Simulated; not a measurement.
Values are calculated unless marked as measured or tabulated.
Task: Pa+, configuration [Rn] 5f2 7s2. Level of theory: scalar-relativistic Kohn-Sham, Slater X-alpha with alpha = 0.667, spin-unpolarised, spherical densities, point nucleus (a radial shooting solver on a logarithmic mesh with Libxc functionals). Some entries of the table are withheld. Estimate them.

orbital  occ.  eigenvalue (eV)  <1/r> (bohr^-1)
1s          2        -112975.1            120.6
2s          2        -21040.20            28.39
2p          6              (1)            23.81
3s          2        -5295.159            10.47
3p          6              (2)              (3)
3d         10        -3464.639            8.528
4s          2        -1342.243            4.564
4p          6        -1024.299              (4)
4d         10        -700.1901            3.632
4f         14        -354.6075            3.286
5s          2        -300.3847              (5)
5p          6        -202.5573            1.768
5d         10         -98.8876            1.457
6s          2         -51.8403           0.8737
6p          6         -28.4110           0.6962
7s          2          -9.0053           0.3307
5f          2          -8.3084           0.8622

Result: 
(1) 2p eigenvalue (eV): -17541.62
(2) 3p eigenvalue (eV): -4321.862
(3) 3p <1/r> (bohr^-1): 9.177
(4) 4p <1/r> (bohr^-1): 4.021
(5) 5s <1/r> (bohr^-1): 2.050

Run time: the calculation behind this took 0.25 s (wall time) on one thread (processor not recorded).
